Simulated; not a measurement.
Reactions of CH7FN2Si (`C[Si](N)(N)F`).

Program: an electronic-structure code. Geometries: PBE0-D4/def2-TZVP. ΔE: electronic, gas phase. CCSD(T)/CBS adds triple-zeta CCSD(T) − MP2 to the extrapolated MP2 energy (def2 sets, frozen cores). This one scheme is used for every species. Functionals use def2-TZVPP. def2 core potentials past Kr. For Ga, In, Sb outer-core shells are correlated without core-valence functions, which leaves a few kJ/mol of doubt a bond. Scalar relativity is left out up to krypton. Each species was taken in one conformer, which may not be the lowest.

| reaction | ωB97M-V (eV) | CCSD/CBS(def2) (eV) | MP2/CBS(def2) (eV) |
| --- | --- | --- | --- |
| `C[Si](N)(N)F` + CH₃OH → `CO[Si](C)(N)F` + NH₃ | -0.49 | -0.49 | -0.49 |
| `C[Si](N)(N)F` + `NC(N)O` → `CNC(N)O` + `N[SiH](N)F` | 0.77 | 0.76 | 0.79 |
| `C[Si](N)(N)F` + `C=[CH][GaH][Cl]` → `C=C[Si](N)(N)F` + `[CH3][GaH][Cl]` | 0.03 | 0.04 | 0.04 |
| `C[Si](N)(N)F` + HCl → `C[Si](N)(F)Cl` + NH₃ | -0.43 | -0.40 | -0.45 |
| `C[Si](N)(N)F` + `[CH3][In]([NH2])[OH]` → `C[O][In]([CH3])[NH2]` + `N[SiH](N)F` | 1.15 | 1.14 | 1.21 |
| `C[Si](N)(N)F` + BH₃ → `B[Si](C)(N)F` + NH₃ | 1.02 | 1.01 | 1.07 |
| `C[Si](N)(N)F` + `[CH3][Sb]([CH3])[SiH3]` → `C[Si](C)(N)F` + `[CH3][Sb]([NH2])[SiH3]` | 0.63 | 0.67 | 0.70 |
| `C[Si](N)(N)F` + H₂O → `C[Si](N)(O)F` + NH₃ | -0.48 | -0.46 | -0.45 |
| `C[Si](N)(N)F` → CH₃NH₂ + `N[Si]F` | 3.02 | 3.11 | 3.30 |
| `C[Si](N)(N)F` + `PB1C[SiH2]1` → `C[Si](N)(F)P` + `NB1C[SiH2]1` | -0.52 | -0.45 | -0.43 |

**Question.** Give the CCSD(T)/CBS values in the same order. (An estimate is asked.)

**Answer.** The calculation gave: -0.49, 0.76, 0.04, -0.41, 1.14, 0.99, 0.66, -0.46, 3.11, -0.45 eV.

Largest T1 diagnostic: 0.017, for `PB1C[SiH2]1`.

Wall times of runs on species here (2 to 14 atoms): PBE0-D4/def2-TZVPP single point (26 runs), 0.2 to 7.5 s each on 2 to 4 threads, plus one NVIDIA H100 GPU for 3 of the runs; PBE0-D4/def2-TZVP vibrational analysis (20 runs), 0.8 s to 6.4 min each on 2 to 4 threads, plus one NVIDIA H100 GPU for one of the runs. They ran on various AMD EPYC, Arm Neoverse and Intel Xeon processors (where recorded). Some hosts and some GPUs were shared with other jobs. The program was a development build.
